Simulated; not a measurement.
`CN([SiH3])[SiH](O)O` → `CN[SiH3]` + `O[Si]O`  (silylene formation by 1,1-elimination)

Calculated with an electronic-structure code (gas phase, PBE0-D4/def2-TZVP geometries, no zero-point term in ΔE). CBS: MP2 limit from def2 TZ/QZ plus the TZ coupled-cluster correction, frozen cores. This one scheme is used for every species. DFT in def2-TZVPP. Each species was taken in one conformer, which may not be the lowest.

`CN([SiH3])[SiH](O)O`:

Cartesian coordinates in Å:
```
C -0.628 1.258 -1.038
N -0.260 0.073 -0.260
Si -1.558 -0.808 0.458
Si 1.429 -0.154 -0.013
O 2.150 1.037 0.843
O 1.673 -1.555 0.800
H -1.487 1.051 -1.683
H 0.198 1.562 -1.688
H -0.876 2.114 -0.401
H -2.136 -0.141 1.659
H -2.649 -0.946 -0.545
H -1.081 -2.157 0.862
H 2.100 -0.093 -1.329
H 1.968 1.083 1.783
H 1.157 -2.323 0.552
```

`CN[SiH3]`:

Cartesian coordinates in Å:
```
C 0.992 0.985 0.000
N -0.049 0.196 0.624
Si -0.887 -1.060 -0.192
H 1.678 1.388 0.751
H 1.583 0.348 -0.663
H 0.613 1.823 -0.600
H -0.537 0.681 1.360
H 0.110 -2.031 -0.718
H -1.715 -0.623 -1.358
H -1.788 -1.707 0.796
```

`O[Si]O`:

Z-matrix (Å, degrees):
```
O
Si 1 1.642
H 1 0.964 2 117.5
O 2 1.663 1 99.4 3 0.0
H 4 0.960 2 116.1 1 180.0
```

```json
{"level": "PBE-D4", "ΔE (kcal/mol)": "46.0", "difference from CCSD(T)/CBS": "-4.6"}
{"level": "PBE0-D4", "ΔE (kcal/mol)": "50.6", "difference from CCSD(T)/CBS": "0.0"}
{"level": "ωB97X-V", "ΔE (kcal/mol)": "51.1", "difference from CCSD(T)/CBS": "0.5"}
{"level": "B2PLYP", "ΔE (kcal/mol)": "46.7", "difference from CCSD(T)/CBS": "-3.9"}
{"level": "PBE", "ΔE (kcal/mol)": "42.4", "difference from CCSD(T)/CBS": "-8.2"}
{"level": "r2SCAN", "ΔE (kcal/mol)": "51.6", "difference from CCSD(T)/CBS": "1.0"}
{"level": "PBE0", "ΔE (kcal/mol)": "47.4", "difference from CCSD(T)/CBS": "-3.2"}
{"level": "SCS-MP2/def2-QZVPP", "ΔE (kcal/mol)": "51.4", "difference from CCSD(T)/CBS": "0.8"}
{"level": "HF/CBS(def2)", "ΔE (kcal/mol)": "48.5", "difference from CCSD(T)/CBS": "-2.1"}
{"level": "MP2/CBS(def2)", "ΔE (kcal/mol)": "54.0", "difference from CCSD(T)/CBS": "3.4"}
{"level": "CCSD(T)/CBS", "ΔE (kcal/mol)": "50.6", "difference from CCSD(T)/CBS": "0"}
```

Largest T1 diagnostic among the species: 0.015.

In def2-TZVPP, CCSD(T) changes the Hartree–Fock value by +1.4 kcal/mol (the triples alone add +0.4 kcal/mol) and MP2 changes it by +4.8 kcal/mol. The D4 term adds +5.7 kcal/mol with B3LYP and +3.2 kcal/mol with PBE0; it sums over pairs of atoms, weighted by their polarisabilities, and B3LYP, whose exchange is more repulsive, gets the larger term. From PBE to PBE0 (25 % exact exchange), in def2-TZVPP and without D4, ΔE moves by +5.0 kcal/mol.

B3LYP here is the variant with VWN-RPA as its local correlation; programs differ in this.

CCSD(T)/CBS has its own doubt, a few kJ/mol and more with outer-core shells, so smaller differences from it don't rank the levels.

Wall-clock times of runs on species here (5 to 15 atoms): PBE0-D4/def2-TZVPP single point (3 runs), 0.6 to 5.5 s each on 2 threads, plus one NVIDIA H100 GPU for one of the runs; PBE-D4/def2-TZVPP single point (3 runs), 0.65 to 4.6 s each on 2 threads, plus one NVIDIA H100 GPU for one of the runs; CCSD(T)/def2-TZVPP single point (3 runs), 3.7 to 53 s each on 2 threads, plus one NVIDIA H100 GPU for one of the runs; MP2/def2-QZVPP single point (2 runs), 4.1 to 35 s each on 2 threads, plus one NVIDIA H100 GPU for one of the runs; PBE0-D4/def2-TZVP vibrational analysis (2 runs), 16 s to 2.8 min each on 2 threads; CCSD(T)/def2-QZVPP single point, 2.1 min on 2 threads. The processor was AMD EPYC 7R13 (where recorded). Some hosts and some GPUs were shared, and the program was a development build.
